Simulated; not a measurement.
Problem. Coherent X-ray form factor from a spherical all-electron density. Method: Dirac Kohn-Sham, BLYP, spin-unpolarised, spherical densities, finite nucleus; Fermi nuclear charge, rms radius of each element as measured or else 0.836 A^(1/3) + 0.57 fm; computed with a radial shooting solver on a logarithmic mesh with Libxc functionals.

sin(theta)/lambda (1/angstrom)  f0 (electrons)
0.05                                    95.249
0.1                                     93.095
0.15                                    89.803
0.2                                     85.738
0.25                                    81.276
0.3                                     76.739
0.4                                     68.268
0.5                                     61.137
0.6                                     55.299
0.8                                     46.355
1                                       39.733
1.25                                    33.428
1.5                                     28.400
2                                       20.774

The species is in the configuration that NIST lists as its ground one. Which atom or ion scatters so?

Solution. The mendelevium ion Md5+, [Rn] 5f10. Extrapolating in s^2 from the first two rows gives f0(0) = 96.0, near the electron count 96; among species with that count, the fall with angle is slower the higher Z, and the table is that of Z = 101; from so few rows the species is fixed only to a neighbour or two.

Timing: the run behind this took 0.18 s (wall time) on one thread (processor not recorded).
